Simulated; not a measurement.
Ionisation ladder of strontium, from Sr22+ to Sr37+. Each ion is in the ground configuration listed by NIST, and IE = E(next ion) - E(this ion), with E = 0 for the bare nucleus. Method: scalar-relativistic Kohn-Sham, exchange-only LDA, spin-polarised, spherical densities, point nucleus; open shells are filled with parallel spins first (spin-orbit coupling, left out, can overturn this in heavy ions); computed with a radial shooting solver on a logarithmic mesh with Libxc functionals.

species  configuration  E (hartree)  IE, Delta-SCF (eV)  -e(HOMO) (eV)     HOMO  <r> HOMO (bohr)  IE, NIST (eV)       kind  error (eV)
Sr22+     [Ne] 3s2 3p4  -2874.01937              1035.7         1011.0  3p down            0.423           1038  semi-emp.        -2.3
Sr23+     [Ne] 3s2 3p3  -2835.95790              1103.0         1076.6    3p up            0.417           1105  semi-emp.        -2.0
Sr24+     [Ne] 3s2 3p2  -2795.42229              1156.4         1129.9    3p up            0.413           1165  semi-emp.        -8.6
Sr25+     [Ne] 3s2 3p1  -2752.92541              1209.4         1183.2    3p up            0.408           1211  semi-emp.        -1.6
Sr26+         [Ne] 3s2  -2708.48201              1329.5         1306.6       3s            0.417           1333  semi-emp.        -3.9
Sr27+         [Ne] 3s1  -2659.62221              1388.1         1364.9    3s up            0.413         1387.2  semi-emp.        +1.0
Sr28+             [Ne]  -2608.60888              3361.0         3286.9       2p            0.147           3345  semi-emp.       +16.3
Sr29+     [He] 2s2 2p5  -2485.09397              3510.6         3436.6  2p down            0.145           3497  semi-emp.       +13.6
Sr30+     [He] 2s2 2p4  -2356.08087              3658.3         3585.8  2p down            0.144           3664  semi-emp.        -5.7
Sr31+     [He] 2s2 2p3  -2221.63933              3863.5         3784.7    2p up            0.141           3830  semi-emp.       +33.5
Sr32+     [He] 2s2 2p2  -2079.65916              4022.1         3943.5    2p up            0.140           4053  semi-emp.       -30.9
Sr33+     [He] 2s2 2p1  -1931.84969              4178.6         4101.6    2p up            0.138           4232  semi-emp.       -53.4
Sr34+         [He] 2s2  -1778.28747              4455.8         4398.6       2s            0.160           4465  semi-emp.        -9.2
Sr35+         [He] 2s1  -1614.53973              4609.9         4551.7    2s up            0.159         4612.4     theory        -2.5
Sr36+             [He]  -1445.13018             19331.4        19098.2       1s           0.0389        19345.6     theory       -14.2
Sr37+              1s1   -734.71561             19992.6        19755.5    1s up           0.0385        20025.3     theory       -32.6

Reference values: NIST Atomic Spectra Database (exp. = measured, semi-emp. = semi-empirical, theory = theoretical value adopted there). Errors are taken from the NIST values before rounding. The ionisation energy per charge of the ion left behind rises most, in proportion, at Sr36+ ([He]), from 128.05 to 522.47 eV. Against the entries that are not theoretical the mean signed error is -0.2 % and the largest -1.3 %. Open shells are spherical and high-spin; term and fine-structure splittings are not resolved.

Cost: 16 timed runs behind this needed 0.04 to 0.16 s of wall time each (median 0.1 s), on one thread (processor not recorded).
